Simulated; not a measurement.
trans-[Mn(NH3)2(acac)2]2+ (C₁₀H₂₀MnN₂O₄²⁺), relaxed as a quartet with UKS r2SCAN-D4/def2-SVP, starting from the GFN2-xTB (ALPB water) geometry. Force threshold 0.03 eV/Å.

Another isomer (quartet) lies 0.07 eV lower at PBE0-D4/def2-TZVP; other spin states weren't run for this one.

Start:

```xyz
37

C     1.339   -0.141   -2.555
C     1.262    0.206   -4.002
C     2.473   -0.782   -2.033
C     2.578   -1.132   -0.677
C     3.796   -1.821   -0.168
C    -1.348    0.151    2.558
C    -1.285   -0.184    4.007
C    -2.473    0.802    2.026
C    -2.573    1.131    0.665
C    -3.786    1.817    0.138
Mn   -0.002   -0.010    0.001
N    -0.955   -1.876   -0.331
N     0.966    1.847    0.357
O     0.342    0.169   -1.822
O     1.653   -0.876    0.162
O    -0.352   -0.178    1.833
O    -1.646    0.856   -0.167
H    -1.831   -1.979    0.188
H    -0.365   -2.664   -0.052
H    -1.193   -2.016   -1.317
H     1.845    1.951   -0.157
H     1.200    1.972    1.346
H     0.384    2.644    0.086
H     2.135   -0.135   -4.545
H     0.364   -0.228   -4.438
H     1.164    1.285   -4.109
H     3.286   -1.021   -2.696
H     4.511   -2.014   -0.959
H     3.516   -2.758    0.311
H     4.262   -1.211    0.605
H    -2.191    0.104    4.528
H    -1.112   -1.252    4.128
H    -0.430    0.316    4.462
H    -3.286    1.057    2.684
H    -4.513    2.007    0.919
H    -4.237    1.208   -0.644
H    -3.500    2.756   -0.333
```

Question: Estimate the energy that the relaxation releases and the steps that it takes.

Answer: 22.4 kJ/mol, in 9 steps; 83 s on 2 threads of AMD EPYC 7R13 on a shared host and a share (18 GiB) of an NVIDIA H100 80GB HBM3. No frequencies were taken in this run, so the end may be a saddle point.

Question: Does the start keep its bonding and symmetry?

Answer: By distances, no bond broke or formed. The bond that changes most is Mn11–N13, from 2.12 to 2.04 Å (atoms count from 1). Point group C2 at the start, C2h at the end, both within 0.05 Å.

Question: Predict the relaxed structure.

Answer: 
```xyz
37

C     1.340   -0.123   -2.548
C     1.235    0.209   -3.993
C     2.502   -0.680   -1.990
C     2.576   -1.111   -0.657
C     3.767   -1.817   -0.115
C    -1.341    0.120    2.546
C    -1.234   -0.209    3.992
C    -2.504    0.675    1.989
C    -2.577    1.110    0.656
C    -3.768    1.816    0.116
Mn    0.000    0.000    0.000
N    -1.016   -1.751   -0.252
N     1.016    1.752    0.252
O     0.275    0.126   -1.846
O     1.606   -0.938    0.191
O    -0.275   -0.126    1.845
O    -1.606    0.939   -0.191
H    -1.887   -1.790    0.291
H    -0.438   -2.548    0.041
H    -1.264   -1.885   -1.239
H     1.881    1.795   -0.299
H     1.275    1.878    1.237
H     0.434    2.549   -0.028
H     2.144   -0.056   -4.545
H     0.367   -0.312   -4.430
H     1.031    1.288   -4.107
H     3.357   -0.861   -2.644
H     4.544   -1.960   -0.876
H     3.462   -2.794    0.295
H     4.177   -1.246    0.735
H    -2.161    0.008    4.535
H    -0.969   -1.273    4.110
H    -0.402    0.362    4.437
H    -3.361    0.852    2.641
H    -4.549    1.947    0.874
H    -4.171    1.253   -0.743
H    -3.465    2.799   -0.281
```
Bond lengths: 8 × C–C 1.40 to 1.49 Å; 4 × Mn–O 1.87 Å; 4 × C–O 1.30 Å; 2 × Mn–N 2.04 Å; 14 × C–H 1.09 to 1.10 Å; 6 × H–N 1.03 Å.
